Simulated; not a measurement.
Values are calculated unless marked as measured or tabulated.
Bk2+, 95 electrons, occupied as [Rn] 5f9. Level of theory: non-relativistic Kohn-Sham, PBEsol, spin-unpolarised, spherical densities, point nucleus; relativity is left out, which matters for an element this heavy (a radial shooting solver on a logarithmic mesh with Libxc functionals).

Normalised radial functions P(r) = r R(r), r in bohr:

```
   r/bohr * 4f, o 6s (the largest magnitude, 1.88, reaches the edge; | marks zero, & curves that meet)
 0.001946                             *o
 0.002265                             *o
 0.002616                             *o
 0.003046                             *o
 0.003517                             *o
 0.004062                             *o
 0.004729                             *o
 0.005461                             * o
 0.006358                             * o
 0.007342                             * o
 0.008548                             * o
 0.009872                             * o
  0.01149                             *o
  0.01327                             *o
  0.01545                             *o
  0.01784                             &
  0.02077                             &
  0.02399                            o*
  0.02771                            o*
  0.03225                           o *
  0.03725                           o |*
  0.04337                          o  |*
  0.05008                           o | *
   0.0583                           o | *
  0.06733                            o|   *
  0.07839                             |o   *
  0.09053                             | o    *
   0.1054                             |  o      *
   0.1217                             |   o        *
   0.1406                             |  o             *
   0.1636                             |o                  *
    0.189                            o|                       *
     0.22                         o   |                         *
   0.2541                        o    |                          *
   0.2958                        o    |                         *
   0.3416                          o  |                       *
   0.3977                             |o                  *
   0.4593                             |    o          *
   0.5347                             |      o   *
   0.6175                             |      o*
   0.7189                             |   &
   0.8302                            o| *
   0.9588                       o     |*
    1.116                  o          *
    1.289                o            *
    1.501               o             *
    1.733                 o           *
    2.018                   o         *
     2.33                      o      *
    2.713                         o   *
    3.133                           o *
    3.647                            o*
    4.212                             &
    4.903                             &
    5.663                             &
```

4f: eigenvalue -544.39 eV, 0 radial nodes, <r> = 0.317 bohr, 90 % of the charge inside 0.485 bohr. 6s: eigenvalue -49.829 eV, 5 radial nodes at r = 0.0197, 0.0728, 0.178, 0.381, 0.814 bohr, <r> = 1.58 bohr, 90 % of the charge inside 2.25 bohr.

Run time: the run behind this took 0.13 s of wall time on one thread (processor not recorded).
